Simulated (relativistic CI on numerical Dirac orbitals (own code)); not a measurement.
Radial Dirac CI calculation of Cn IV.

Command:

```sh
python run_levels.py task.json out
```

Input:

```
atom Cn  Z=112  charge=3  electrons=109
nucleus A=285  rms_radius_fm=6.0716
hamiltonian dirac-coulomb  breit=on  qed=on  c_scale=1
orbitals kli  potential=per-configuration
slater_scale 1
correlation none
mixing on
grid step=0.0125 r_max=80.9
scf mixing=0.4 start=thomas-fermi max_iterations=150 tolerance=2e-08 node_fill=0.05
configurations
  [Rn] 5f14 6d7 7s2
  [Rn] 5f14 6d8 7s
end
```

Output:

```
SCF 1: [Rn] 5f14 6d7 7s2
 iter      energy (Ha)   residual   last orbital (Ha)
    1    -47314.502013   1.44e+00     -1.22919
    2    -47323.398029   7.98e-01     -1.53230
    3    -47325.295728   2.91e-01     -1.63755
    4    -47325.473239   1.67e-01     -1.62465
    5    -47325.562378   1.04e-02     -1.57999
    6    -47325.563489   1.99e-03     -1.57076
    7    -47325.563550   9.08e-04     -1.56847
    8    -47325.563741   2.74e-04     -1.56877
    9    -47325.563737   1.34e-04     -1.56863
   10    -47325.563716   7.26e-06     -1.56855
   11    -47325.563716   8.62e-08     -1.56856
   12    -47325.563716   4.69e-08     -1.56856
   13    -47325.563716   2.48e-09     -1.56856
SCF 2: [Rn] 5f14 6d8 7s
 iter      energy (Ha)   residual   last orbital (Ha)
    1    -47314.629617   1.45e+00     -1.22919
    2    -47323.538283   8.01e-01     -1.51754
    3    -47325.407425   2.97e-01     -1.59773
    4    -47325.626561   1.34e-01     -1.58946
    5    -47325.686736   1.06e-02     -1.56081
    6    -47325.688177   1.98e-03     -1.55198
    7    -47325.688184   9.02e-04     -1.55041
    8    -47325.688399   2.46e-04     -1.55050
    9    -47325.688341   9.57e-05     -1.55031
   10    -47325.688347   4.21e-06     -1.55038
   11    -47325.688346   7.94e-08     -1.55039
   12    -47325.688346   2.03e-08     -1.55039
   13    -47325.688346   1.03e-09     -1.55039
orbital energies (Ha): 5f5/2 -4.2614  5f7/2 -4.0323  6s -6.4306  6p1/2 -5.0222  6p3/2 -3.3911  6d3/2 -1.7630  6d5/2 -1.6216  7s -1.5686
configuration averages (Ha): Dirac-Coulomb, Breit, QED
  6d7 7s2                     -47325.563716   79.703880   56.943536
  6d8 7s                      -47325.688346   79.702051   56.940199
levels: no., configuration, term, J, E (cm-1), weight
   1 6d8 7s                 4F   9/2              0.0  0.93
   2 6d8 7s                 2D   3/2          10115.6  0.36
   3 6d8 7s                 4F   7/2          10554.1  0.62
   4 6d8 7s                 2D   5/2          10722.1  0.42
   5 6d7 7s2                4F   9/2          18308.1  0.66
   6 6d8 7s                 4P   1/2          27587.5  0.64
   7 6d8 7s                 4F   5/2          27609.5  0.78
   8 6d8 7s                 4F   3/2          27679.1  0.29
   9 6d8 7s                 2F   7/2          30525.2  0.51
  10 6d7 7s2                2D   5/2          31874.7  0.29
  11 6d8 7s                 4P   3/2          34918.1  0.85
  12 6d8 7s                 2P   1/2          38068.2  0.45
  13 6d7 7s2                4F   7/2          40646.0  0.51
  14 6d8 7s                 2G   9/2          41708.0  0.64
lowest total energy -47189.199649 Ha
end: converged
```

Against the reference input this run has: start potential thomas-fermi. The reference run ends at -47189.199649 Ha with Breit and QED terms. The change (start potential thomas-fermi) leaves the energy and the levels as they were.

With so few configurations and no correlation the model can put configurations in the wrong order.

Run time about 0.46 s of CPU on one thread of Intel Xeon Platinum 8488C (shared host).
